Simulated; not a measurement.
Ge(SiH3)Me3 (C3H12GeSi), relaxed as a singlet with RKS PBE0-D4/def2-SVP, starting from the GFN2-xTB geometry. Force threshold 0.02 eV/Å.

Another isomer (singlet) lies 0.42 eV lower at PBE0-D4/def2-TZVP; other spin states weren't run for this one.

Start:

```xyz
17

C     1.790    0.348    0.841
C    -1.318    0.017    1.516
C    -0.412    1.640   -1.083
Ge    0.001    0.034    0.022
Si   -0.059   -1.956   -1.243
H     0.354   -3.111   -0.443
H     0.836   -1.880   -2.400
H    -1.407   -2.229   -1.747
H     1.799    1.274    1.408
H     2.562    0.414    0.079
H     2.058   -0.460    1.516
H    -1.264    0.939    2.089
H    -1.130   -0.809    2.196
H    -2.332   -0.084    1.141
H    -1.399    1.563   -1.529
H     0.309    1.757   -1.887
H    -0.388    2.542   -0.477
```

```json
{"step": "1", "energy (eV)": "-67677.0438", "largest force component (eV/Å)": "1.324", "SCF passes": "14"}
{"step": "2", "energy (eV)": "-67677.1409", "largest force component (eV/Å)": "0.312", "SCF passes": "17"}
{"step": "3", "energy (eV)": "-67677.1542", "largest force component (eV/Å)": "0.037", "SCF passes": "18"}
{"step": "4", "energy (eV)": "-67677.1550", "largest force component (eV/Å)": "0.020", "SCF passes": "17"}
```

Force components are those of the run's own axes.

End:

```xyz
17

C     1.789    0.341    0.833
C    -1.314    0.006    1.512
C    -0.414    1.630   -1.088
Ge    0.003    0.099    0.063
Si   -0.059   -1.918   -1.219
H     0.338   -3.099   -0.386
H     0.879   -1.844   -2.385
H    -1.435   -2.176   -1.753
H     1.823    1.271    1.421
H     2.553    0.405    0.044
H     2.048   -0.497    1.497
H    -1.286    0.932    2.105
H    -1.104   -0.840    2.182
H    -2.331   -0.116    1.111
H    -1.416    1.529   -1.531
H     0.317    1.718   -1.905
H    -0.389    2.560   -0.500
```

By distances, no bond broke or formed. The bond that changes most is Si5–H6, from 1.46 to 1.50 Å (atoms count from 1).

No frequencies were taken in this run, so the end may be a saddle point.

It took 12 s on 4 threads of Arm Neoverse V1 on a shared host.
